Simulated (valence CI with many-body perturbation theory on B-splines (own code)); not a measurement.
**At⁵²⁺: magnetic and hyperfine properties of the levels**

Computed by valence CI with perturbative core correlation (CI+MBPT): five valence electrons over a frozen Dirac-Fock core [Ar] 3d10, a basis of 11 s, 11 p, 10 d, 8 f, 5 g, 2 h functions for each j, with the one-electron correlation potential Σ1 (screened to all orders), the two-electron term Σ2, the three-electron term Σ3, Breit, model QED; selected single and double excitations, second order for the rest, scaled by the run's own slope (own B-spline code, finite nucleus).

No measured spectrum was set against this ion. As an estimate, large intervals hold to a few tenths of a per cent, small ones and those within an open d or f shell to about a per cent. Among the levels kept, up to 2100 cm⁻¹ of a level comes from second order outside the variational space, and about a tenth of that is noise between levels of different J, which matters for small intervals.

A/g_I is the dipole constant over the nuclear g factor μ/I (μ in nuclear magnetons, uniformly magnetised nucleus), B/Q the quadrupole constant per barn. Both hold the static response of the core; the bare values leave it out. Large factors of s and p1/2 electrons are usually good to 5 to 10 %; those of open d and f shells near neutrality can be off by tens of per cent, and small factors of p3/2, d and f electrons come from cancelling terms and can be off by a factor of two or in sign, in half-filled shells by more. B is blank for J = 1/2, where it vanishes, and for nearly pure S terms. Energies count from the lowest level.

Levels are named by their leading jj configuration (3d3/2^4 stands for four electrons in 3d with j = 3/2), which in mixed levels can hold well under half, so a name can repeat and another be missing. Letters in brackets count levels of one name in rising energy.

| Level | E (Ry) | g | A/g_I (MHz) | A/g_I bare | B/Q (MHz/b) | B/Q bare |
| --- | --- | --- | --- | --- | --- | --- |
| (4s^2 4p1/2^2 4p3/2) J=3/2 | 0.000 | 1.346 | 98500 | 94800 | 200000 | 195000 |
| (4s^2 4p1/2 4p3/2^2) J=3/2 | 14.221 | 1.458 | -102000 | -100000 | 15400 | 15000 |
| (4s^2 4p1/2^2 4d3/2) J=3/2 | 14.254 | 0.784 | 50100 | 50400 | 34700 | 34400 |
| (4s^2 4p1/2 4p3/2^2) J=5/2 | 14.705 | 1.193 | 303000 | 294000 | -360 | -327 |
| (4s^2 4p1/2 4p3/2^2) J=1/2 | 15.325 | 0.656 | 1120000 | 1080000 |  |  |
| (4s^2 4p1/2^2 4d5/2) J=5/2 | 17.964 | 1.203 | 27100 | 27300 | 24700 | 24600 |
| (4s 4p1/2^2 4p3/2^2) J=5/2 | 23.656 | 1.466 | 712000 | 692000 | 45100 | 43900 |
| (4s 4p1/2^2 4p3/2^2) J=1/2 | 25.007 | 2.062 | 3150000 | 3060000 |  |  |
| (4s 4p1/2^2 4p3/2^2) J=3/2 | 25.153 | 1.176 | -493000 | -479000 | -31000 | -30200 |
| (4s^2 4p1/2 4p3/2 4d3/2) J=5/2 [a] | 28.390 | 0.960 | 227000 | 221000 | -22900 | -21900 |
| (4s^2 4p1/2 4p3/2 4d3/2) J=3/2 [a] | 28.453 | 0.902 | 208000 | 203000 | -123000 | -119000 |
| (4s^2 4p1/2 4p3/2 4d3/2) J=1/2 [a] | 28.462 | 0.191 | 460000 | 451000 |  |  |
| (4s^2 4p1/2 4p3/2 4d3/2) J=7/2 | 28.891 | 1.028 | 223000 | 217000 | 221000 | 215000 |
| (4s^2 4p3/2^3) J=3/2 | 29.635 | 1.311 | 102000 | 98600 | -216000 | -210000 |
| (4s^2 4p1/2 4p3/2 4d3/2) J=5/2 [b] | 30.208 | 1.168 | -6440 | -5990 | 207000 | 202000 |
| (4s^2 4p1/2 4p3/2 4d3/2) J=3/2 [b] | 30.368 | 1.196 | 37100 | 35900 | 17400 | 16500 |
| (4s^2 4p1/2 4p3/2 4d3/2) J=1/2 [b] | 30.450 | 1.701 | 486000 | 469000 |  |  |
| (4s^2 4p1/2 4p3/2 4d5/2) J=7/2 [a] | 31.476 | 1.308 | -68100 | -65900 | 224000 | 218000 |
| (4s^2 4p1/2 4p3/2 4d5/2) J=3/2 [a] | 32.016 | 1.354 | -165000 | -160000 | -80700 | -78400 |
| (4s^2 4p1/2 4p3/2 4d5/2) J=9/2 | 32.027 | 1.186 | 167000 | 163000 | 221000 | 216000 |
| (4s^2 4p1/2 4p3/2 4d5/2) J=5/2 [a] | 32.203 | 1.124 | 241000 | 235000 | -150000 | -146000 |
| (4s^2 4p1/2 4p3/2 4d5/2) J=5/2 [b] | 33.187 | 1.274 | -77800 | -75300 | 14100 | 14100 |
| (4s^2 4p1/2 4p3/2 4d5/2) J=7/2 [b] | 33.255 | 1.126 | 196000 | 191000 | -1350 | -869 |
| (4s^2 4p1/2 4p3/2 4d5/2) J=3/2 [b] | 33.487 | 0.933 | 336000 | 328000 | 22900 | 22400 |
| (4s^2 4p1/2 4p3/2 4d5/2) J=1/2 | 33.621 | 1.215 | -377000 | -363000 |  |  |
| (4s^2 4p1/2^2 4f5/2) J=5/2 | 33.705 | 0.848 | 392 | 1640 | 3620 | 2590 |
| (4s^2 4p1/2^2 4f7/2) J=7/2 | 34.811 | 1.140 | 14600 | 15200 | -1710 | -3170 |
| (4s 4p1/2^2 4p3/2 4d3/2) J=5/2 [a] | 37.672 | 1.266 | 545000 | 530000 | 60700 | 59000 |
| (4s 4p1/2^2 4p3/2 4d3/2) J=3/2 [a] | 37.731 | 1.284 | 327000 | 317000 | -1560 | -1870 |
| (4s 4p1/2^2 4p3/2 4d3/2) J=1/2 [a] | 37.749 | 2.393 | 1740000 | 1690000 |  |  |
| (4s 4p1/2^2 4p3/2 4d3/2) J=7/2 | 38.153 | 1.258 | 512000 | 498000 | 204000 | 199000 |
| (4s 4p1/2 4p3/2^3) J=3/2 [a] | 38.386 | 1.541 | 597000 | 579000 | -177000 | -173000 |
| (4s 4p1/2^2 4p3/2 4d3/2) J=3/2 [b] | 38.943 | 1.001 | 217000 | 211000 | -113000 | -110000 |
| (4s 4p1/2 4p3/2^3) J=5/2 | 39.153 | 1.302 | 900000 | 874000 | -242000 | -235000 |
| (4s 4p1/2^2 4p3/2 4d3/2) J=1/2 [b] | 39.549 | 0.547 | 487000 | 475000 |  |  |
| (4s 4p1/2^2 4p3/2 4d3/2) J=5/2 [b] | 39.580 | 0.918 | -203000 | -197000 | 139000 | 136000 |
| (4s 4p1/2 4p3/2^3) J=1/2 | 40.102 | 1.360 | -1170000 | -1140000 |  |  |
| (4s 4p1/2 4p3/2^3) J=3/2 [b] | 40.197 | 1.084 | 158000 | 153000 | -32700 | -31800 |
| (4s 4p1/2^2 4p3/2 4d5/2) J=9/2 | 40.676 | 1.349 | 405000 | 395000 | 222000 | 217000 |
| (4s 4p1/2^2 4p3/2 4d5/2) J=5/2 [a] | 41.502 | 1.380 | 628000 | 611000 | -114000 | -111000 |

Cost: the run behind this needed 4.1 min of wall time on one thread of Intel Xeon 6975P-C (Granite Rapids). The host was shared, so the time is rough.
